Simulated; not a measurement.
`S=CB(S)Cl` + H₂S → `SB(S)Cl` + `C=S`  (ligand exchange at a B–C bond)

Program: an electronic-structure code. Geometries: PBE0-D4/def2-TZVP. ΔE: electronic, gas phase. CCSD(T)/CBS adds triple-zeta CCSD(T) − MP2 to the extrapolated MP2 energy (def2 sets, frozen cores). This one scheme is used for every species. Functionals use def2-TZVPP. Each species was taken in one conformer, which may not be the lowest.

`S=CB(S)Cl`:

Cartesian coordinates in Å:
```
S -0.667 -1.221 -2.027
C -0.589 -0.260 -0.737
B 0.644 -0.151 0.226
S 0.608 0.936 1.641
Cl 2.095 -1.078 -0.038
H -1.457 0.365 -0.505
H -0.635 1.408 1.439
```

H₂S:

Cartesian coordinates in Å:
```
S 0.613 0.077 -0.046
H -0.430 0.920 -0.017
H -0.183 -0.997 0.063
```

`SB(S)Cl`:

```xyz
6

S    -0.286   -1.340   -0.538
B     0.240    0.205    0.210
S    -0.704    1.716   -0.006
Cl    1.696    0.315    1.185
H     0.728   -2.089   -0.077
H    -1.675    1.193   -0.774
```

`C=S`:

```xyz
4

C     0.057   -0.084    0.040
S    -0.775    1.150   -0.546
H     0.633   -0.753   -0.600
H     0.085   -0.312    1.106
```

```
             level  ΔE (kJ/mol)  difference from CCSD(T)/CBS
       LDA (SPW92)        -49.4                          4.5
            PBE-D4        -52.9                          1.0
           BLYP-D4        -48.8                          5.1
         r2SCAN-D4        -55.4                         -1.5
            B97M-V        -54.5                         -0.6
           PBE0-D4        -55.6                         -1.7
          BHLYP-D4        -54.2                         -0.3
          PBE-QIDH        -57.8                         -3.9
              BLYP        -52.0                          1.9
            r2SCAN        -56.1                         -2.2
RPA@PBE/def2-TZVPP        -51.8                          2.1
     CCSD/def2-SVP        -55.5                         -1.6
    MP2/def2-TZVPP        -54.6                         -0.7
    MP2/def2-QZVPP        -54.9                         -1.0
SCS-MP2/def2-QZVPP        -54.2                         -0.3
    CCSD/CBS(def2)        -54.4                         -0.5
       CCSD(T)/CBS        -53.9                            0
```

Largest T1 diagnostic among the species: 0.016.

From BLYP to BHLYP (50 % exact exchange), in def2-TZVPP and without D4, ΔE moves by −3.9 kJ/mol. In def2-TZVPP, CCSD(T) changes the Hartree–Fock value by +6.7 kJ/mol (the triples alone add +0.5 kJ/mol) and MP2 changes it by +5.2 kJ/mol. Leaving LDA and LC-ωPBE aside and taking each functional with its dispersion term where it has one, the values spread over 8.9 kJ/mol, from PBE-QIDH to BLYP-D4. LDA lies +5.2 kJ/mol from PBE without D4.

CCSD(T)/CBS has its own doubt, a few kJ/mol and more with outer-core shells, so smaller differences from it don't rank the levels.

Wall times of runs on species here (3 to 7 atoms): CCSD(T)/def2-SVP single point (4 runs), 0.15 to 3.8 s each on 2 to 4 threads; PBE-D4/def2-TZVPP single point (4 runs), 0.2 to 3.7 s each on 2 to 4 threads; r2SCAN-D4/def2-TZVPP single point (4 runs), 0.45 to 8 s each on 2 to 4 threads; B97M-V/def2-TZVPP single point (4 runs), 0.55 to 13 s each on 2 to 4 threads; CCSD(T)/def2-QZVPP single point (2 runs), 8 to 19 s each on 2 threads; PBE0-D4/def2-TZVP vibrational analysis (4 runs), 2.9 s to 2.6 min each on 2 to 4 threads. They ran on Arm Neoverse V1 or Arm Neoverse V2 (where recorded). Some hosts were shared, so the times are rough. The program was a development build.
